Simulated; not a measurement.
Reactions of BH₄NSe (`NB[SeH]`).

Program: an electronic-structure code. Geometries: PBE0-D4/def2-TZVP. ΔE: electronic, gas phase. CCSD(T)/CBS adds triple-zeta CCSD(T) − MP2 to the extrapolated MP2 energy (def2 sets, frozen cores). This one scheme is used for every species. Double bonds are as drawn, so ΔE can hold a change between cis and trans. Functionals use def2-TZVPP. Elements past krypton have def2 core potentials. For As, Ge, Se, Sn outer-core shells are correlated without core-valence functions, which leaves a few kJ/mol of doubt a bond. Scalar relativity is left out up to krypton. One conformer a species, not always the lowest.

```json
{"reaction": "`NB[SeH]` + `NC1(F)O[SiH2]1` → `FC1([SeH])O[SiH2]1` + `NBN`", "ωB97X-V (kJ/mol)": "-9", "r2SCAN-D4 (kJ/mol)": "-11", "HF/CBS(def2) (kJ/mol)": "-6", "MP2/CBS(def2) (kJ/mol)": "-15", "CCSD(T)/CBS(def2) (kJ/mol)": "-12"}
{"reaction": "`NB[SeH]` + `[SiH3]N[CH2][GeH3]` → `[SiH3]NB[SeH]` + `N[CH2][GeH3]`", "ωB97X-V (kJ/mol)": "4", "r2SCAN-D4 (kJ/mol)": "5", "HF/CBS(def2) (kJ/mol)": "1", "MP2/CBS(def2) (kJ/mol)": "3", "CCSD(T)/CBS(def2) (kJ/mol)": "2"}
{"reaction": "`NB[SeH]` + `OC/C(O)=N\\[SiH3]` → `NB([SeH])CO` + `O/C=N/[SiH3]`", "ωB97X-V (kJ/mol)": "-8", "r2SCAN-D4 (kJ/mol)": "-9", "HF/CBS(def2) (kJ/mol)": "-9", "MP2/CBS(def2) (kJ/mol)": "-13", "CCSD(T)/CBS(def2) (kJ/mol)": "-12"}
{"reaction": "`NB[SeH]` + `CCCC(C)O` → `CCCBN` + `CC(O)[SeH]`", "ωB97X-V (kJ/mol)": "87", "r2SCAN-D4 (kJ/mol)": "89", "HF/CBS(def2) (kJ/mol)": "92", "MP2/CBS(def2) (kJ/mol)": "90", "CCSD(T)/CBS(def2) (kJ/mol)": "88"}
{"reaction": "`NB[SeH]` + `O[SiH2]C[AsH2]` → `NB(O)[SeH]` + `[SiH3]C[AsH2]`", "ωB97X-V (kJ/mol)": "-2", "r2SCAN-D4 (kJ/mol)": "-1", "HF/CBS(def2) (kJ/mol)": "-2", "MP2/CBS(def2) (kJ/mol)": "5", "CCSD(T)/CBS(def2) (kJ/mol)": "2"}
{"reaction": "`NB[SeH]` + H₂Se → `[SeH][SeH]` + `BN`", "ωB97X-V (kJ/mol)": "59", "r2SCAN-D4 (kJ/mol)": "62", "HF/CBS(def2) (kJ/mol)": "52", "MP2/CBS(def2) (kJ/mol)": "66", "CCSD(T)/CBS(def2) (kJ/mol)": "63"}
{"reaction": "`NB[SeH]` + `[SiH3][SiH2]CS` → `NB[Se][SiH3]` + `[SiH3]CS`", "ωB97X-V (kJ/mol)": "-54", "r2SCAN-D4 (kJ/mol)": "-54", "HF/CBS(def2) (kJ/mol)": "-63", "MP2/CBS(def2) (kJ/mol)": "-69", "CCSD(T)/CBS(def2) (kJ/mol)": "-59"}
{"reaction": "`NB[SeH]` + `CCCF` → `NBCF` + `CC[SeH]`", "ωB97X-V (kJ/mol)": "73", "r2SCAN-D4 (kJ/mol)": "76", "HF/CBS(def2) (kJ/mol)": "76", "MP2/CBS(def2) (kJ/mol)": "77", "CCSD(T)/CBS(def2) (kJ/mol)": "74"}
{"reaction": "`NB[SeH]` + `[CH3][AlH][O][SiH2]O` → `[CH3][AlH][O]BN` + `O[SiH2][SeH]`", "ωB97X-V (kJ/mol)": "8", "r2SCAN-D4 (kJ/mol)": "7", "HF/CBS(def2) (kJ/mol)": "11", "MP2/CBS(def2) (kJ/mol)": "13", "CCSD(T)/CBS(def2) (kJ/mol)": "11"}
{"reaction": "`NB[SeH]` + `[SH][SnH3]` → `[SH][SnH2][SeH]` + `BN`", "ωB97X-V (kJ/mol)": "-19", "r2SCAN-D4 (kJ/mol)": "-19", "HF/CBS(def2) (kJ/mol)": "-27", "MP2/CBS(def2) (kJ/mol)": "-29", "CCSD(T)/CBS(def2) (kJ/mol)": "-26"}
```

Largest T1 diagnostic: 0.014, for `O/C=N/[SiH3]`.

Wall-clock times of runs on species here (3 to 18 atoms): PBE0-D4/def2-TZVPP single point (30 runs), 0.56 to 7 s each on 2 to 4 threads, plus one NVIDIA H100 GPU for 2 of the runs; r2SCAN-D4/def2-TZVPP single point (30 runs), 1.1 to 10 s each on 2 to 4 threads, plus one NVIDIA H100 GPU for 2 of the runs; wB97X-V/def2-TZVPP single point (30 runs), 1.3 to 13 s each on 2 to 4 threads, plus one NVIDIA H100 GPU for 2 of the runs; PBE0-D4/def2-TZVP relaxation (30 runs), 3.3 s to 3.1 min each on 2 to 4 threads, plus one NVIDIA H100 GPU for 2 of the runs; CCSD(T)/def2-TZVPP single point (30 runs), 1.4 s to 10 min each on 2 to 4 threads, plus one NVIDIA H100 GPU for 2 of the runs; PBE0-D4/def2-TZVP vibrational analysis (19 runs), 4.5 s to 3.5 min each on 2 to 4 threads. They ran on various AMD EPYC, Arm Neoverse and Intel Xeon processors (where recorded). Some hosts and some GPUs were shared with other jobs. The program was a development build.
